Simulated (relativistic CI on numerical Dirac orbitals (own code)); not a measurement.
Method of calculation: Dirac-Coulomb-Breit CI, separate exchange-only KLI orbitals for each configuration, a model potential for QED, unscaled Slater integrals (own radial code, finite nucleus).

The strongest absorption lines from the ground level of an ion, among the configurations computed and to levels below about 605 eV (vacuum wavelength in nm, gf): 2.0805 (0.046), 2.2709 (0.66), 2.2896 (0.058), 2.2934 (0.19), 2.2974 (4.7), 2.3439 (1.2), 2.3487 (2.3), 2.3844 (0.03).

**Question.** Which ion is it?
A. Og LXXI
B. Cn LXV
C. Sg LIX
D. Og LXXIII

**Answer.** A. Og LXXI has 48 electrons and the ground level 4s2 4p6 4d10 4f2 3H_4; the strongest line goes to 4s2 4p6 4d9 4f3 3I°_5. The pattern of lines fixes the number of electrons, and along that sequence the line energies rise steadily with the charge (about as its square where n changes within one kind of shell, about linearly where n is kept but much faster in heavy ions where fine structure, which grows about as Z⁴, sets the gap, and irregularly where shells cross), which fixes Z. Configurations outside the model, such as inner-shell arrays, can give stronger lines. At this charge energies of transitions that change n are usually good to better than 1 %, and those within a shell (Δn = 0) to a few per cent.

LS names give the leading component of a level, which can be under half, so a name can repeat, a term be missing and a line seem to break the LS rules.

Cost: the calculation behind this took 1.7 s (wall time) on one thread (processor not recorded).
